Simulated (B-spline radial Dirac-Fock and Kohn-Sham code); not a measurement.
## Pa²⁺: non-radiative channels of the 3d3/2 vacancy

System: the Pa²⁺ ion, 1s2 2s2 2p6 3s2 3p6 3d10 4s2 4p6 4d10 4f14 5s2 5p6 5d10 5f2 6s2 6p6 6d1, inside a Watson sphere of charge -2 and radius 1.8 Å (a model of the Madelung potential; inside it an electron's potential energy is raised by 16.0 eV).

Method: independent-particle rates on relativistic LDA orbitals of the hole state (multipoles up to L = 3, Coulomb Auger matrix elements, transition energies from Dirac-Fock). Computed with an atomic code on a B-spline grid. Kinetic energies are configuration averages from the vacuum level; the two-hole energies are estimated from single-hole states.

| transition | kinetic energy (eV) | width (meV) | share (%) |
| --- | --- | --- | --- |
| M4-M5O4 | 43.57 | 184 | 5.3 |
| M4-M5O5 | 51.69 | 27.0 | 0.8 |
| M4-M5O6 | 149.6 | 23.3 | 0.7 |
| M4-N1N4 | 1427.8 | 103 | 3.0 |
| M4-N2N4 | 1594.6 | 92.6 | 2.7 |
| M4-N3N4 | 1808.3 | 178 | 5.1 |
| M4-N1N6 | 1810.3 | 57.9 | 1.7 |
| M4-N2N6 | 1974.3 | 42.4 | 1.2 |
| M4-N2N7 | 1982.5 | 22.7 | 0.7 |
| M4-N4N4 | 2068.5 | 167 | 4.8 |
| M4-N4N5 | 2108.2 | 326 | 9.4 |
| M4-N4N6 | 2454.9 | 205 | 5.9 |
| M4-N4N7 | 2461.6 | 241 | 7.0 |
| M4-N5N6 | 2492.2 | 242 | 7.0 |
| M4-N4O1 | 2519.3 | 23.1 | 0.7 |
| M4-N4O3 | 2636.2 | 40.4 | 1.2 |
| M4-N4O4 | 2736.3 | 52.1 | 1.5 |
| M4-N4O5 | 2743.6 | 59.5 | 1.7 |
| M4-N5O4 | 2775.8 | 41.1 | 1.2 |
| M4-N6N6 | 2836.1 | 238 | 6.9 |
| M4-N6N7 | 2845.0 | 683 | 19.7 |
| M4-N6O4 | 3120.1 | 28.4 | 0.8 |
| M4-N6O5 | 3127.7 | 41.8 | 1.2 |
| M4-N7O4 | 3129.8 | 27.5 | 0.8 |

The listed channels hold 91 % of the non-radiative rate. Summed by principal shells, of 3.47 eV in all: MNN 78.0 %, MNO 13.2 %, MMO 6.8 %, MNP 0.7 %, MOO 0.7 %, MMP 0.3 %.
